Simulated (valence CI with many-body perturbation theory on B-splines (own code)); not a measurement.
# Energy levels of U XI

Method: configuration interaction combined with many-body perturbation theory (CI+MBPT): four valence electrons over a frozen Dirac-Fock core [Xe] 4f14 5d10, a basis of 7 s, 7 p, 7 d, 7 f, 4 g, 2 h functions for each j, with the one-electron correlation potential Σ1, the two-electron term Σ2, the three-electron term Σ3, Breit, model QED; selected CI, second order for the rest, scaled by the run's own slope (own B-spline code, finite nucleus).

No measured spectrum was set against this ion. As an estimate, levels hold to about 250 cm⁻¹ or 0.2 % of their energy and the worst to 1 %, as in measured heavy ions of charge 2 to 7; those with d or f electrons hold less well. Among the levels kept, up to 380 cm⁻¹ of a level comes from second order outside the variational space, and about a tenth of that is noise between levels of different J, which matters for small intervals. Excitations out of the core, of the other parity, are not computed and may begin above about 70.7 eV (a cautious bound); beyond it only levels of the ground parity were kept, without lifetimes.

Levels 181 to 205 of 205, with energies above the lowest level, (6s^2 6p1/2^2) J=0. "Leading %" is the weight of the configuration and term that name the level; weights of strongly mixed levels are sums over their largest components and can fall short, so below about 35 % the name and the second component can differ from the true leading terms, or belong to a minority configuration. In the jj column 3d3/2^4 stands for four electrons in 3d with j = 3/2.

```
No.  Configuration  Term  J  E (cm⁻¹)  Leading %  Second component                   Leading jj
181        5f6s6p²   ³F°  2    554410         33  13 % 5f²6s6p ⁵G°      5f5/2 6s 6p3/2^2 (60 %)
182        5f6s6p²   ³D°  3    554910         19  18 % 5f6s6p² ³F°      5f5/2 6s 6p3/2^2 (40 %)
183        5f²6s6p   ⁵G°  3    555540         49  13 % 5f²6s6p ⁵H°      5f5/2^2 6s 6p3/2 (58 %)
184        5f6s6p²   ¹G°  4    555650         30  28 % 5f6s6p² ³F°      5f7/2 6s 6p3/2^2 (56 %)
185        5f²6s6p   ⁵I°  7    556440         60  37 % 5f²6s6p ⁵H°  5f5/2 5f7/2 6s 6p3/2 (69 %)
186        5f²6s6p   ⁵G°  2    558360         44  24 % 5f²6s6p ⁵D°      5f5/2^2 6s 6p3/2 (54 %)
187        5f²6s6p   ⁵D°  0    558860         93                        5f5/2^2 6s 6p3/2 (66 %)
188        5f²6s6p   ⁵D°  1    558920         72  17 % 5f²6s6p ⁵F°      5f5/2^2 6s 6p3/2 (62 %)
189        5f²6s6p   ⁵G°  2    559400         38  27 % 5f²6s6p ⁵D°      5f5/2^2 6s 6p3/2 (63 %)
190        5f6s6p²   ³G°  5    559770         48  18 % 5f6s6p² ¹H°      5f7/2 6s 6p3/2^2 (70 %)
191        5f²6s6p   ⁵F°  3    560210         46  25 % 5f²6s6p ⁵D°  5f5/2 5f7/2 6s 6p3/2 (53 %)
192        5f²6s6p   ⁵G°  6    560510         72  15 % 5f²6s6p ³H°  5f5/2 5f7/2 6s 6p3/2 (73 %)
193        5f²6s6p   ⁵I°  8    560760         98                        5f7/2^2 6s 6p3/2 (78 %)
194        5f6s6p²   ³F°  4    560800         29  14 % 5f²6s6p ³F°      5f7/2 6s 6p3/2^2 (46 %)
195        5f²6s6p   ⁵F°  4    561190         38  17 % 5f²6s6p ⁵G°  5f5/2 5f7/2 6s 6p3/2 (55 %)
196        6s²6p7p    ³D  1    561520         71   23 % 6s²6p7p ¹P      6s^2 6p1/2 7p1/2 (97 %)
197        5f²6s6p   ⁵G°  5    561710         43  30 % 5f²6s6p ⁵F°  5f5/2 5f7/2 6s 6p3/2 (82 %)
198        5f6s6p²   ³D°  2    564040         24  20 % 5f6s6p² ¹D°      5f7/2 6s 6p3/2^2 (67 %)
199        5f6s²6d   ¹P°  1    564640         41  17 % 5f6s6p² ¹P°      5f7/2 6s^2 6d5/2 (41 %)
200        5f6s6p²   ¹F°  3    566370         45   6 % 5f6s6p² ³D°      5f7/2 6s 6p3/2^2 (40 %)
201        5f²6s6p   ⁵G°  4    566550         29  25 % 5f²6s6p ³H°  5f5/2 5f7/2 6s 6p3/2 (71 %)
202        5f²6s6p   ³H°  5    567590         31  26 % 5f²6s6p ⁵G°  5f5/2 5f7/2 6s 6p3/2 (64 %)
203        5f6s6p²   ¹F°  3    567890         30  21 % 5f6s6p² ³F°      5f7/2 6s 6p3/2^2 (59 %)
204        6s²6p7p    ³P  0    571540         70   27 % 6s²6p7p ¹S      6s^2 6p1/2 7p1/2 (97 %)
205            6p⁴    ³P  2    576110         39       18 % 6p⁴ ¹D       6p1/2^2 6p3/2^2 (57 %)
```

Where two levels of one J and parity lie close, their mixing, g and order are uncertain.

The run behind this took 9.4 min of wall time on one thread of Intel Xeon at 2.3 GHz. The host was shared, so the time is rough.
